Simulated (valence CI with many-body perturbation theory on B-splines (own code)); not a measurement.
**Energy levels of Es⁹⁴⁺**

Computed by relativistic CI+MBPT: three valence electrons over a frozen Dirac-Fock core [He], a basis of 11 s, 11 p, 9 d, 7 f, 5 g, 2 h, 1 i functions for each j, with the one-electron correlation potential Σ1, the two-electron term Σ2, the three-electron term Σ3, Breit, model QED; selected CI, second order for the rest (own B-spline code, finite nucleus).

The last digits are not significant, and no measured levels were compared; by estimate large intervals hold to a few tenths of a per cent, small ones and those within an open d or f shell to about a per cent.

Levels 1 to 45 of 111, with energies above the lowest level, (2s^2 2p1/2) J=1/2. "Leading %" is the weight of the configuration and term that name the level; weights of strongly mixed levels are sums over their largest components and can fall short. In the jj column 3d3/2^4 stands for four electrons in 3d with j = 3/2. Lifetimes count E1, E2, E3, M1 and M2 decay at the calculated energies, and are blank where another channel may lead or the interval is too uncertain; long ones can be off by a factor of two.

```tsv
No.	Configuration	Term	J	E (Ry)	Leading %	g	Second component	Lifetime	Leading jj
1	2s²2p	²P°	1/2	0.0	100	0.564			2s^2 2p1/2 (100 %)
2	2s2p²	⁴P	1/2	34.1	46	1.929	33 % 2s2p² ²S	17.7 ps	2s 2p1/2^2 (100 %)
3	2s²2p	²P°	3/2	433.7	99	1.266		460 fs	2s^2 2p3/2 (99 %)
4	2s2p²	⁴P	3/2	457.6	89	1.578	8 % 2s2p² ²D	278 fs	2s 2p1/2 2p3/2 (100 %)
5	2s2p²	²D	5/2	460.7	66	1.258	34 % 2s2p² ⁴P	24.2 ps	2s 2p1/2 2p3/2 (100 %)
6	2s2p²	²D	3/2	469.5	60	0.945	40 % 2s2p² ²P	3.69 fs	2s 2p1/2 2p3/2 (100 %)
7	2s2p²	²P	1/2	469.7	67	1.275	33 % 2s2p² ⁴P	3.52 fs	2s 2p1/2 2p3/2 (100 %)
8	2p³	²P°	3/2	504.1	50	1.271	27 % 2p³ ²D°	4.91 fs	2p1/2^2 2p3/2 (99 %)
9	2s2p²	⁴P	5/2	892.9	66	1.389	34 % 2s2p² ²D	15.0 fs	2s 2p3/2^2 (100 %)
10	2s2p²	²S	1/2	905.2	67	1.890	21 % 2s2p² ⁴P	4.58 fs	2s 2p3/2^2 (100 %)
11	2s2p²	²P	3/2	905.3	57	1.139	33 % 2s2p² ²D	2.37 fs	2s 2p3/2^2 (100 %)
12	2p³	⁴S°	3/2	931.8	56	1.407	44 % 2p³ ²D°	2.41 fs	2p1/2 2p3/2^2 (100 %)
13	2p³	²D°	5/2	933.2	100	1.126		2.47 fs	2p1/2 2p3/2^2 (100 %)
14	2p³	²P°	1/2	940.1	100	0.564		2.34 fs	2p1/2 2p3/2^2 (100 %)
15	2p³	²P°	3/2	1370.9	50	1.262	28 % 2p³ ²D°	1.61 fs	2p3/2^3 (100 %)
16	2s²3s	²S	1/2	1606.1	98	1.960		731 as	2s^2 3s (98 %)
17	2s²3p	²P°	1/2	1616.6	97	0.631		18.8 fs	2s^2 3p1/2 (97 %)
18	2s2p3s	⁴P°	1/2	1628.7	86	2.342	13 % 2s2p3s ²P°	805 as	2s 2p1/2 3s (99 %)
19	2s2p3s	⁴P°	3/2	1631.1	57	1.480	43 % 2s2p3s ²P°	739 as	2s 2p1/2 3s (100 %)
20	2s2p3s	²P°	1/2	1635.3	96	0.609		868 as	2s 2p1/2 3s (99 %)
21	2s2p3p	⁴D	1/2	1637.5	72	0.219	22 % 2s2p3p ²P	1.24 fs	2s 2p1/2 3p1/2 (100 %)
22	2s2p3p	⁴D	3/2	1639.8	38	1.034	36 % 2s2p3p ²D	495 as	2s 2p1/2 3p1/2 (100 %)
23	2s2p3p	⁴P	1/2	1646.2	44	1.850	32 % 2s2p3p ²S	836 as	2s 2p1/2 3p1/2 (99 %)
24	2p²3s	⁴P	1/2	1668.2	44	1.963	32 % 2p²3s ²S	894 as	2p1/2^2 3s (98 %)
25	2p²3p	²P°	1/2	1676.1	47	0.623	37 % 2p²3p ⁴D°	322 as	2p1/2^2 3p1/2 (98 %)
26	2s²3p	²P°	3/2	1744.8	99	1.304		13.1 fs	2s^2 3p3/2 (99 %)
27	2s²3d	²D	3/2	1750.6	98	0.770		152 as	2s^2 3d3/2 (98 %)
28	2s2p3p	⁴P	3/2	1767.3	32	1.375	26 % 2s2p3p ⁴D	2.20 fs	2s 2p1/2 3p3/2 (100 %)
29	2s2p3p	²D	5/2	1769.9	43	1.278	40 % 2s2p3p ⁴D	11.0 fs	2s 2p1/2 3p3/2 (99 %)
30	2s2p3p	²D	3/2	1770.7	42	1.215	26 % 2s2p3p ²P	1.01 fs	2s 2p1/2 3p3/2 (100 %)
31	2s2p3p	²P	1/2	1771.0	45	1.346	21 % 2s2p3p ²S	607 as	2s 2p1/2 3p3/2 (100 %)
32	2s2p3d	⁴F°	3/2	1772.1	66	0.581	14 % 2s2p3d ²D°	553 as	2s 2p1/2 3d3/2 (100 %)
33	2s2p3d	²F°	5/2	1774.8	38	0.961	36 % 2s2p3d ⁴F°	1.01 fs	2s 2p1/2 3d3/2 (100 %)
34	2s2p3d	²P°	3/2	1776.3	30	1.090	26 % 2s2p3d ²D°	133 as	2s 2p1/2 3d3/2 (100 %)
35	2s2p3d	⁴D°	1/2	1776.7	51	0.455	43 % 2s2p3d ²P°	124 as	2s 2p1/2 3d3/2 (100 %)
36	2s²3d	²D	5/2	1780.6	98	1.173		188 as	2s^2 3d5/2 (98 %)
37	2s2p3d	⁴P°	5/2	1802.6	32	1.281	31 % 2s2p3d ⁴D°	188 as	2s 2p1/2 3d5/2 (100 %)
38	2p²3p	²P°	3/2	1804.7	21	1.241	12 % 2p²3p ⁴D°	402 as	2p1/2^2 3p3/2 (65 %)
39	2s2p3d	²F°	7/2	1805.2	43	1.192	34 % 2s2p3d ⁴F°	190 as	2s 2p1/2 3d5/2 (100 %)
40	2s2p3d	²F°	5/2	1806.3	43	1.068	28 % 2s2p3d ²D°	188 as	2s 2p1/2 3d5/2 (100 %)
41	2s2p3d	²D°	3/2	1807.7	19	1.202	19 % 2s2p3d ²P°	255 as	2s 2p1/2 3d5/2 (65 %)
42	2p²3d	²D	3/2	1810.2	44	0.769	31 % 2p²3d ⁴F	956 as	2p1/2^2 3d3/2 (99 %)
43	2p²3d	²D	5/2	1840.8	38	1.173	17 % 2p²3d ⁴D	189 as	2p1/2^2 3d5/2 (99 %)
44	2s2p3s	⁴P°	5/2	2064.0	100	1.532		1.12 fs	2s 2p3/2 3s (100 %)
45	2s2p3s	²P°	3/2	2067.3	74	1.354	26 % 2s2p3s ⁴P°	629 as	2s 2p3/2 3s (100 %)
```

The ionisation energy to 2s² ¹S0 of the next ion comes out as 38092 eV (NIST: 38100 ± 400 eV (theoretical)). All 111 levels together are meant to be complete up to 2242.3 Ry.

The calculation behind this took 2.3 min (wall time) on one thread of Arm Neoverse V2. The host was shared with other jobs.
